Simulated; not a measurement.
Species: Pa+. Configuration: [Rn] 5f1 7s1 7p2 (not the ground configuration). Method: scalar-relativistic Kohn-Sham, LDA (Slater exchange, Perdew-Wang correlation), spin-polarised, spherical densities, finite nucleus; open shells are filled with parallel spins first (spin-orbit coupling, left out, can overturn this in heavy ions); Fermi nuclear charge, rms radius 5.6995 fm; computed with a radial shooting solver on a logarithmic mesh with Libxc functionals.

Normalised radial functions P(r) = r R(r), r in bohr:

| r | 6s up | 6p up | 5f down |
|---|---|---|---|
| 0.00275 | 0.1125 | 0.0106 | 0.0000 |
| 0.003787 | 0.1252 | 0.0174 | 0.0000 |
| 0.005215 | 0.1307 | 0.0282 | 0.0000 |
| 0.007181 | 0.1226 | 0.0449 | 0.0000 |
| 0.00989 | 0.0930 | 0.0691 | 0.0001 |
| 0.01373 | 0.0333 | 0.1020 | 0.0003 |
| 0.01891 | -0.0522 | 0.1379 | 0.0011 |
| 0.02604 | -0.1445 | 0.1645 | 0.0032 |
| 0.03585 | -0.1960 | 0.1565 | 0.0090 |
| 0.04938 | -0.1432 | 0.0838 | 0.0241 |
| 0.068 | 0.0371 | -0.0591 | 0.0590 |
| 0.09439 | 0.2430 | -0.2060 | 0.1311 |
| 0.13 | 0.2282 | -0.1985 | 0.2453 |
| 0.179 | -0.0974 | 0.0402 | 0.3754 |
| 0.2465 | -0.3819 | 0.3034 | 0.4328 |
| 0.3395 | -0.1298 | 0.2051 | 0.3005 |
| 0.4675 | 0.4407 | -0.2528 | -0.0570 |
| 0.6439 | 0.4558 | -0.4773 | -0.5121 |
| 0.8938 | -0.3202 | -0.0228 | -0.8379 |
| 1.231 | -0.9557 | 0.6586 | -0.8733 |
| 1.695 | -0.8551 | 0.8881 | -0.6789 |
| 2.334 | -0.3916 | 0.6011 | -0.4013 |
| 3.215 | -0.0931 | 0.2313 | -0.1741 |
| 4.427 | -0.0102 | 0.0478 | -0.0524 |
| 6.146 | -0.0004 | 0.0041 | -0.0093 |
| 8.463 | 0.0000 | 0.0001 | -0.0009 |
| 11.65 | 0.0000 | 0.0000 | 0.0000 |

6s up: eigenvalue -60.337 eV, 5 radial nodes at r = 0.0157, 0.0644, 0.166, 0.365, 0.796 bohr, <r> = 1.48 bohr, 90 % of the charge inside 2.10 bohr. 6p up: eigenvalue -35.947 eV, 4 radial nodes at r = 0.0604, 0.172, 0.397, 0.903 bohr, <r> = 1.80 bohr, 90 % of the charge inside 2.57 bohr. 5f down (empty): eigenvalue -16.246 eV, 1 radial node at r = 0.448 bohr, <r> = 1.42 bohr, 90 % of the charge inside 2.25 bohr.

Timing: the calculation behind this needed 0.34 s (wall time) on one thread (processor not recorded).
